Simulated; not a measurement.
Reaction (substitution at a C–Si bond): `CO[SiH2]C[SiH3]` + `OB[SiH3]` → `[SiH3]BOC[SiH3]` + `CO[SiH3]`

Computed with an electronic-structure code on PBE0-D4/def2-TZVP structures; ΔE is electronic, products minus reactants. CBS: MP2 limit from def2 TZ/QZ plus the TZ coupled-cluster correction, frozen cores. Functionals use def2-TZVPP. B3LYP here is the variant with VWN-RPA as its local correlation; programs differ in this. One conformer a species, not always the lowest.

| level | ΔE (kcal/mol) | difference from CCSD(T)/CBS |
| --- | --- | --- |
| PBE-D4 | 27.6 | -1.9 |
| r2SCAN-D4 | 29.2 | -0.3 |
| PBE0-D4 | 29.1 | -0.4 |
| B3LYP-D4 | 27.2 | -2.3 |
| ωB97X-V | 28.1 | -1.4 |
| ωB97M-V | 29.2 | -0.3 |
| B2PLYP | 28.3 | -1.2 |
| PBE | 27.5 | -2.0 |
| r2SCAN | 29.2 | -0.3 |
| PBE0 | 29.0 | -0.5 |
| HF/def2-TZVPP | 28.0 | -1.5 |
| MP2/def2-TZVPP | 31.0 | 1.5 |
| SCS-MP2/def2-TZVPP | 29.1 | -0.4 |
| CCSD(T)/def2-TZVPP | 28.9 | -0.6 |
| SCS-MP2/def2-QZVPP | 29.5 | 0.0 |
| HF/CBS(def2) | 27.9 | -1.6 |
| CCSD(T)/CBS | 29.5 | 0 |

Largest T1 diagnostic among the species: 0.015.

In def2-TZVPP, CCSD(T) changes the Hartree–Fock value by +0.8 kcal/mol (the triples alone add −0.2 kcal/mol) and MP2 changes it by +3.0 kcal/mol. From PBE to PBE0 (25 % exact exchange), in def2-TZVPP and without D4, ΔE moves by +1.5 kcal/mol.

CCSD(T)/CBS has its own doubt, a few kJ/mol and more with outer-core shells, so smaller differences from it don't rank the levels.

Wall-clock times of runs on species here (8 to 15 atoms): PBE-D4/def2-TZVPP single point (4 runs), 1.8 to 4 s each on 2 to 4 threads, plus one NVIDIA H100 GPU for one of the runs; PBE0-D4/def2-TZVP vibrational analysis (2 runs), 57 to 80 s each on 2 threads. They ran on AMD EPYC 7R13 or Arm Neoverse V1 (where recorded). Some hosts and some GPUs were shared, and the program was a development build.
